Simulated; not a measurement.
All-electron atom: the radon ion Rn+ in [Hg] 6p5 (the NIST ground configuration). Method: scalar-relativistic Kohn-Sham, PBE, spin-unpolarised, spherical densities, point nucleus; computed with a radial shooting solver on a logarithmic mesh with Libxc functionals.

Normalised radial functions P(r) = r R(r), r in bohr:

```
   r/bohr * 4d, o 4f, + 6s (the largest magnitude, 1.78, reaches the edge; | marks zero, & curves that meet)
  0.00226                             &+
 0.003062                             &+
 0.004117                             &+
  0.00558                             & +
 0.007502                             & +
  0.01017                             &+
  0.01378                             o&
  0.01853                             &*
  0.02511                            +o *
  0.03376                           + o    *
  0.04575                           + |o      *
    0.062                            +| o         *
  0.08336                             |+  o           *
    0.113                             |  +   o       *
   0.1519                             | +     *    o
   0.2059                      *    + |                   o
    0.279       *                +    |                       o
   0.3751  *                        + |                       o
   0.5084         *                   |    +             o
   0.6835                   *         |      +   o
   0.9263                          * +|    o
    1.245                   +         *o
    1.688                +            &
    2.287                   +         &
    3.075                         +   &
    4.168                            +&
    5.604                             &
    7.595                             &
```

4d: eigenvalue -528.77 eV, 1 radial node at r = 0.179 bohr, <r> = 0.399 bohr, 90 % of the charge inside 0.592 bohr. 4f: eigenvalue -226.11 eV, 0 radial nodes, <r> = 0.407 bohr, 90 % of the charge inside 0.639 bohr. 6s: eigenvalue -30.782 eV, 5 radial nodes at r = 0.0173, 0.0702, 0.180, 0.402, 0.904 bohr, <r> = 1.84 bohr, 90 % of the charge inside 2.64 bohr.

Time and hardware: the calculation behind this needed 0.16 s of wall time on one thread of Arm Neoverse V2. The host was shared with other jobs.
